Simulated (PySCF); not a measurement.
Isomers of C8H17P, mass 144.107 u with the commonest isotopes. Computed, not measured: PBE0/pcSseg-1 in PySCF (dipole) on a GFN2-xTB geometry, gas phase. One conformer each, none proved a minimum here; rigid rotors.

Question: Order these by rotational constant C, smallest first.
A. `[CH2:1]=[C:2]([CH3:3])[P:4]([CH2:5][CH3:6])[CH2:7][CH2:8][CH3:9]` with C1–C2–P4–C5 118°, C2–P4–C5–C6 -69°, C2–P4–C7–C8 73°, P4–C7–C8–C9 177°
B. `[CH3:1][CH2:2][CH2:3][P:4]1[CH2:5][CH:6]([CH2:7][CH3:8])[CH2:9]1` with C1–C2–C3–P4 -178°, C2–C3–P4–C5 87°, C5–C6–C7–C8 69°, C3–P4–C5–C6 84°, P4–C5–C6–C7 135°, C5–C6–C9–P4 -14°, C3–P4–C9–C6 -85°
C. `[CH3:1][CH2:2][P:3]1[CH2:4][CH2:5][CH:6]([CH3:7])[CH2:8][CH2:9]1` with C1–C2–P3–C4 174°, C2–P3–C4–C5 -160°, P3–C4–C5–C6 66°, C4–C5–C6–C7 175°, C5–C6–C8–C9 62°

Answer: B (572.0 MHz), C (667.2 MHz), A (696.5 MHz).

Question: Order these by rotational constant B, largest first.
A. `[CH2:1]=[C:2]([CH3:3])[P:4]([CH2:5][CH3:6])[CH2:7][CH2:8][CH3:9]` with C1–C2–P4–C5 118°, C2–P4–C5–C6 -69°, C2–P4–C7–C8 73°, P4–C7–C8–C9 177°
B. `[CH3:1][CH2:2][CH2:3][P:4]1[CH2:5][CH:6]([CH2:7][CH3:8])[CH2:9]1` with C1–C2–C3–P4 -178°, C2–C3–P4–C5 87°, C5–C6–C7–C8 69°, C3–P4–C5–C6 84°, P4–C5–C6–C7 135°, C5–C6–C9–P4 -14°, C3–P4–C9–C6 -85°
C. `[CH3:1][CH2:2][P:3]1[CH2:4][CH2:5][CH:6]([CH3:7])[CH2:8][CH2:9]1` with C1–C2–P3–C4 174°, C2–P3–C4–C5 -160°, P3–C4–C5–C6 66°, C4–C5–C6–C7 175°, C5–C6–C8–C9 62°

Answer: A (845.2 MHz), C (760.1 MHz), B (633.2 MHz).

Question: Order these by rotational constant A, smallest first.
A. `[CH2:1]=[C:2]([CH3:3])[P:4]([CH2:5][CH3:6])[CH2:7][CH2:8][CH3:9]` with C1–C2–P4–C5 118°, C2–P4–C5–C6 -69°, C2–P4–C7–C8 73°, P4–C7–C8–C9 177°
B. `[CH3:1][CH2:2][CH2:3][P:4]1[CH2:5][CH:6]([CH2:7][CH3:8])[CH2:9]1` with C1–C2–C3–P4 -178°, C2–C3–P4–C5 87°, C5–C6–C7–C8 69°, C3–P4–C5–C6 84°, P4–C5–C6–C7 135°, C5–C6–C9–P4 -14°, C3–P4–C9–C6 -85°
C. `[CH3:1][CH2:2][P:3]1[CH2:4][CH2:5][CH:6]([CH3:7])[CH2:8][CH2:9]1` with C1–C2–P3–C4 174°, C2–P3–C4–C5 -160°, P3–C4–C5–C6 66°, C4–C5–C6–C7 175°, C5–C6–C8–C9 62°

Answer: A (1814 MHz), B (2567 MHz), C (3179 MHz).

```csv
SMILES,point group,Ia (u·Å²),Ib (u·Å²),Ic (u·Å²),κ,μa (D),μb (D),μc (D)
CCP1CCC(C)CC1,C1,158.99,664.93,757.43,-0.93,0.25,0.06,1.27
CCCP1CC(CC)C1,C1,196.85,798.18,883.52,-0.94,0.38,1.09,0.83
C=C(C)P(CC)CCC,C1,278.65,597.93,725.63,-0.73,0.20,0.22,1.36
```

Timing: 3 timed runs behind this (PBE0/pcSseg-1 NMR shielding; inputs of 26 atoms) needed 58 s to 2.9 min of wall time each, on one thread of Arm Neoverse V2 (where recorded). Some hosts were shared, so the times are rough.
